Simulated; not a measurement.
An input meant for the cluster Si₂Au₂ (charge 0, singlet).

```yaml
crystal:
  periodic: [false, false, false]
  atoms:
    - {symbol: Au, position_ang: [-1.359449, 1.140545, 0.059433]}
    - {symbol: Au, position_ang: [1.707331, 0.212778, -0.438452]}
    - {symbol: Si, position_ang: [-0.432485, -0.925691, -0.936997]}
    - {symbol: Si, position_ang: [0.084614, -0.427632, 1.316026]}
basis:
  gaussian: {orbitals: def2-mTZVPP, fitting: {mean_field: cc-pVTZ-jkfit}, final_grid: {core_spheres: 8, valence_spheres: 7, degree: 23}}
hamiltonian: {xc: {name: B97M-V}}
scf: {omitted_lower_state_checks: [starts]}
```

```sh
$ dft run in.yaml --threads 4 --pin off --events-out ev --progress --plain --max-ram 3916MiB
```

Shortened log:

```
Functional definition: B97M-V
Error: [file] the basis set cc-pVTZ-JKFIT has no functions for Au
```

In the def2 sets Au takes a core potential; there is no spin–orbit coupling.

Cost: the run behind this (4 atoms in its input) lasted 0.15 s of wall time on 4 threads of Arm Neoverse N1. The host was shared with other jobs. The program was a development build.
